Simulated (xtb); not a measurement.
Pt, charge +2, triplet (GFN-xTB shapes and energies of metal compounds can be far from the true ones) (a state made from the parent by changing its charge; the spin is typed, not shown lowest); GFN1-xTB (xtb 6.7.1).

The xtb input:
```
$ xtb mol.xyz --gfn 1 --chrg 2 --uhf 2 --json

# file mol.xyz
1

Pt     0.00000000     0.00000000     0.00000000
```

Output, abridged:

```
   ID    Z sym.   atoms
    1   78 Pt     1

           -------------------------------------------------
          |                Calculation Setup                |
           -------------------------------------------------

           -------------------------------------------------
          |                 G F N 1 - x T B                 |
           -------------------------------------------------

          ...................................................
          :                      SETUP                      :
          :.................................................:
          :  # basis functions                  10          :
          :  # atomic orbitals                   9          :
          :  # shells                            3          :
          :  # electrons                         8          :
          :  # halogen bonds                     0          :
          :  max. iterations                   250          :
          :  Hamiltonian                  GFN1-xTB          :
          :  restarted?                      false          :
          :  GBSA solvation                  false          :
          :  PC potential                    false          :
          :  electronic temp.          300.0000000     K    :
          :  accuracy                    1.0000000          :
          :  -> integral cutoff          0.2500000E+02      :
          :  -> integral neglect         0.1000000E-07      :
          :  -> SCF convergence          0.1000000E-05 Eh   :
          :  -> wf. convergence          0.2000000E-04 e    :
          :  Broyden damping             0.4000000          :
          :  net charge                          2          :
          :  unpaired electrons                  2          :
          ...................................................

 iter      E             dE          RMSdq      gap      omega  full diag
   1     -2.3728831 -0.237288E+01  0.226E+01    5.42       5.4  T
   2     -2.3728831  0.000000E+00  0.181E+01    5.40       5.4  T
   3     -2.3728831  0.000000E+00  0.139E+01    5.39       5.4  T
   4     -2.3728831  0.000000E+00  0.112E+01    5.38       5.4  T
   5     -2.3728831  0.000000E+00  0.892E+00    5.37       5.4  T
   6     -2.3728831  0.000000E+00  0.714E+00    5.37       5.4  T
   7     -2.3728831  0.000000E+00  0.571E+00    5.36       5.4  T
   8     -2.3728831  0.000000E+00  0.457E+00    5.36       5.4  T
[...]
         :: total energy              -2.372883058202 Eh    ::
[...]
         :: dispersion energy          0.000000000000 Eh    ::
         :: halogen bond corr.         0.000000000000 Eh    ::
         :: add. restraining           0.000000000000 Eh    ::
         :: total charge               2.000000000001 e     ::
         :::::::::::::::::::::::::::::::::::::::::::::::::::::

           -------------------------------------------------
          |                Property Printout                |
           -------------------------------------------------

    * Orbital Energies and Occupations

         #    Occupation            Energy/Eh            Energy/eV
      -------------------------------------------------------------
         1        1.6000           -1.6384053             -44.5833
         2        1.6000           -1.6384053             -44.5833
         3        1.6000           -1.6384053             -44.5833
         4        1.6000           -1.6384053             -44.5833
         5        1.6000           -1.6384053             -44.5833 (HOMO)
         6                         -1.4420341             -39.2397 (LUMO)
         7                         -1.2823782             -34.8953
         8                         -1.2823782             -34.8953
         9                         -1.2823782             -34.8953
      -------------------------------------------------------------
                  HL-Gap            0.1963712 Eh            5.3435 eV
             Fermi-level           -1.5891199 Eh          -43.2422 eV

  Mulliken/CM5 charges         n(s)   n(p)   n(d)
     1Pt    2.00000  2.00000   0.000  0.000  8.000

Wiberg/Mayer (AO) data.
largest (>0.10) Wiberg bond orders for each atom

 ---------------------------------------------------------------------------
     #   Z sym  total        # sym  WBO       # sym  WBO       # sym  WBO
 ---------------------------------------------------------------------------
     1  78 Pt   0.000
 ---------------------------------------------------------------------------

 dipole moment from electron density (au)
     X       Y       Z
   0.0000   0.0000   0.0000  total (Debye):    0.000

           -------------------------------------------------
          | TOTAL ENERGY               -2.372883058202 Eh   |
          | GRADIENT NORM               0.000000000000 Eh/α |
          | HOMO-LUMO GAP               5.343532226193 eV   |
           -------------------------------------------------

normal termination of xtb
```
